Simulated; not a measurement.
Total energies of CoCp(CO)2 (C7H5CoO2) from the program at PBE-D4/def2-TZVP, gas phase (1 Eh = 27.2114 eV = 2625.5 kJ/mol). The reference geometry is relaxed at PBE-D4/def2-SVP.

```json
{"state": "charge 0 singlet", "geometry": "reference", "energy (Eh)": "-1802.54110"}
{"state": "charge 1 doublet", "geometry": "reference", "energy (Eh)": "-1802.25495"}
{"state": "charge 0 triplet", "geometry": "relaxed at PBE-D4/def2-SVP", "energy (Eh)": "-1802.49268"}
{"state": "free Co atom (quartet)", "geometry": "–", "energy (Eh)": "-1382.48419"}
{"state": "free C atom (triplet)", "geometry": "–", "energy (Eh)": "-37.79597"}
{"state": "free H atom (doublet)", "geometry": "–", "energy (Eh)": "-0.49962"}
{"state": "free O atom (triplet)", "geometry": "–", "energy (Eh)": "-75.00967"}
```

(1) Work out the vertical ionisation energy to the doublet.

(2) Which of the charge 0 states is lowest, and how far above it are the others?

(3) What is the binding energy per atom against free atoms?

(1) E(charge 1 doublet) − E(charge 0 singlet) = -1802.25495 − (-1802.54110) = 0.28615 Eh = 7.79 eV. For comparison, −ε of the highest occupied level is 5.13 eV at this level, 2.66 eV less.

(2) The singlet. triplet: -1802.49268 − (-1802.54110) = 0.04842 Eh = 127.1 kJ/mol.

(3) Atoms: 1 × (-1382.48419) + 7 × (-37.79597) + 5 × (-0.49962) + 2 × (-75.00967) = -1799.57342 Eh. Binding: -1799.57342 − (-1802.54110) = 2.96768 Eh = 80.75 eV, or 5.38 eV for each of 15 atoms (no zero-point energy, no counterpoise term).

Cost: 3 timed runs behind this (PBE-D4/def2-TZVP single point; inputs of 15 atoms) took 6.5 to 15 s of wall time each, on 4 threads of Arm Neoverse V2. Launch command: `dft run in.yaml --threads 4 --pin off --events-out ev --progress --plain --max-ram 4787MiB`. The hosts were shared with other jobs. The program was a development build.
